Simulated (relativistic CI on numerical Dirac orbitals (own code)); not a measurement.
**Energy levels of Rf80+**

Computed by Dirac-Coulomb-Breit CI, separate exchange-only KLI orbitals for each configuration, a model potential for QED, unscaled Slater integrals (own radial code, finite nucleus).

Configuration list (outside the closed core [Ne]): 3s2 3p6 3d6, 3s2 3p5 3d7, 3s2 3p4 3d8, 3s 3p6 3d7, 3p6 3d8, 3s 3p5 3d8, 3s2 3p6 3d5 4s, 3s2 3p6 3d5 4p, 3s2 3p4 3d7 4s, 3s2 3p6 3d5 4d, 3s2 3p5 3d6 4s, 3s2 3p6 3d5 4f, 3s2 3p4 3d7 4p, 3s2 3p4 3d7 4d, 3s2 3p6 3d4 4s2, 3s2 3p5 3d6 4p, 3s 3p5 3d7 4s, 3s2 3p6 3d4 4s 4p, 3s2 3p6 3d5 5s, 3s2 3p5 3d5 4s2, 3s 3p6 3d6 4s, 3s2 3p6 3d5 5p, 3p6 3d7 4s, 3s2 3p6 3d5 5f, 3s 3p6 3d6 4p, 3p6 3d7 4p, 3s 3p6 3d5 4s2, 3s2 3p6 3d5 6s, 3p6 3d6 4s2. Levels of other configurations are missing.

The lowest level is 3s2 3p6 3d6 3F_4, with 43 % of that term; Hund's rules for 3s2 3p6 3d6 give 5D with J = 4, of which the calculation keeps J, while another term leads.

```
No.  Configuration  Term  J   E (eV)   %  Next component (%)   jj configuration (%)
  1    3s2 3p6 3d6    3F  4     0.00  43               22 5D          3d5/2^2 (100)
  2    3s2 3p6 3d6    3P  2    14.12  35               23 3D          3d5/2^2 (100)
  3    3s2 3p6 3d6    3P  0    47.44  60               32 1S           3d5/2^2 (99)
  4    3s2 3p6 3d6    5D  4   338.92  47               23 3H  3d3/2^3 3d5/2^3 (100)
  5    3s2 3p6 3d6    5D  3   339.80  51               31 3F  3d3/2^3 3d5/2^3 (100)
  6    3s2 3p6 3d6    3H  6   348.11  62               38 1I  3d3/2^3 3d5/2^3 (100)
  7    3s2 3p6 3d6    5D  1   348.41  38               32 3P  3d3/2^3 3d5/2^3 (100)
  8    3s2 3p6 3d6    3G  5   349.56  63               37 3H  3d3/2^3 3d5/2^3 (100)
  9    3s2 3p6 3d6    3F  2   363.24  46               28 3P  3d3/2^3 3d5/2^3 (100)
 10    3s2 3p6 3d6    3D  3   365.27  35               23 1F  3d3/2^3 3d5/2^3 (100)
 11    3s2 3p6 3d6    3P  0   378.38  51               43 1S   3d3/2^3 3d5/2^3 (99)
 12    3s2 3p6 3d6    1G  4   387.79  51               25 3F  3d3/2^3 3d5/2^3 (100)
 13    3s2 3p6 3d6    3F  3   391.20  59               35 1F  3d3/2^3 3d5/2^3 (100)
 14    3s2 3p6 3d6    3P  1   391.76  76               19 3D  3d3/2^3 3d5/2^3 (100)
 15    3s2 3p6 3d6    1D  2   392.39  33               25 3P   3d3/2^3 3d5/2^3 (99)
 16    3s2 3p6 3d6    5D  2   686.56  66               19 3P  3d3/2^2 3d5/2^4 (100)
 17    3s2 3p6 3d6    5D  0   690.46  68               29 1S  3d3/2^2 3d5/2^4 (100)
 18    3s2 3p6 3d6    3H  4   692.61  42               32 3F  3d3/2^2 3d5/2^4 (100)
 19    3s2 3p6 3d6    5D  3   698.02  40               18 3G   3d3/2^2 3d5/2^4 (99)
 20    3s2 3p6 3d6    3H  5   698.32  63               37 3G  3d3/2^2 3d5/2^4 (100)
 21    3s2 3p6 3d6    1I  6   701.15  62               38 3H  3d3/2^2 3d5/2^4 (100)
 22    3s2 3p6 3d6    3F  3   711.59  42               34 3G  3d3/2^2 3d5/2^4 (100)
 23    3s2 3p6 3d6    3D  1   713.71  51               37 3P  3d3/2^2 3d5/2^4 (100)
 24    3s2 3p6 3d6    1G  4   714.54  47               41 3G  3d3/2^2 3d5/2^4 (100)
 25    3s2 3p6 3d6    3F  2   718.74  35               30 3P  3d3/2^2 3d5/2^4 (100)
 26    3s2 3p6 3d6    3F  2   738.66  62               23 3P  3d3/2^2 3d5/2^4 (100)
 27    3s2 3p6 3d6    3F  4   746.13  63               33 1G  3d3/2^2 3d5/2^4 (100)
 28    3s2 3p6 3d6    1D  2   772.45  69               14 3P   3d3/2^2 3d5/2^4 (99)
 29    3s2 3p6 3d6    1S  0   802.81  75               24 3P   3d3/2^2 3d5/2^4 (99)
 30    3p5 3d7(4F)   5G°  6   852.00  54              39 3H°   3p3/2^3 3d5/2^3 (99)
 31    3p5 3d7(2G)   3G°  5   868.07  46              34 5F°  3p3/2^3 3d5/2^3 (100)
 32    3p5 3d7(2D)   3P°  0   871.15  60              33 1S°  3p3/2^3 3d5/2^3 (100)
 33    3p5 3d7(2P)   3D°  3   872.62  50              18 3F°  3p3/2^3 3d5/2^3 (100)
 34    3p5 3d7(2P)   3P°  2   895.30  34              27 1D°   3p3/2^3 3d5/2^3 (99)
 35    3p5 3d7(2D)   3F°  4   896.13  56              21 5D°   3p3/2^3 3d5/2^3 (99)
 36    3p5 3d7(2D)   3P°  2   914.49  34              22 1D°  3p3/2^3 3d5/2^3 (100)
 37    3p5 3d7(4F)   3F°  4   922.63  43              20 5D°  3p3/2^3 3d5/2^3 (100)
 38    3p5 3d7(2D)   3D°  3   925.92  50              16 1F°   3p3/2^3 3d5/2^3 (99)
 39    3p5 3d7(2D)   3D°  3   943.16  40              19 1F°   3p3/2^3 3d5/2^3 (99)
 40    3p5 3d7(2P)   1P°  1   945.68  30              25 3D°  3p3/2^3 3d5/2^3 (100)
 41    3p5 3d7(2D)   3P°  1   966.26  33              28 1P°   3p3/2^3 3d5/2^3 (99)
 42    3s2 3p6 3d6    3P  1  1043.15  55               45 5D    3d3/2 3d5/2^5 (100)
 43    3s2 3p6 3d6    1G  4  1058.84  32               25 3F    3d3/2 3d5/2^5 (100)
 44    3s2 3p6 3d6    1D  2  1069.51  25               25 3P    3d3/2 3d5/2^5 (100)
 45    3s2 3p6 3d6    3F  3  1073.39  35               22 1F    3d3/2 3d5/2^5 (100)
```

Energies count from the lowest computed level; ° marks odd parity. Percentages are summed over parent terms; the parents shown are those of the largest component, closed shells are left out there. Filled j subshells are mostly left out of the jj labels.

The mean weight of the leading LS term, summed over parents, in these 45 levels is 49 %, and that of the leading jj configuration (from the same eigenvectors) 100 %, so jj coupling describes them better and the LS labels are nominal.

At this charge energies of transitions that change n are usually good to better than 1 %, and those within a shell (Δn = 0) to a few per cent.

LS names give the leading component of a level, which can be under half, so a name can repeat, a term be missing and a line seem to break the LS rules.

Run time: the run behind this needed 18 s (wall time) on one thread (processor not recorded).
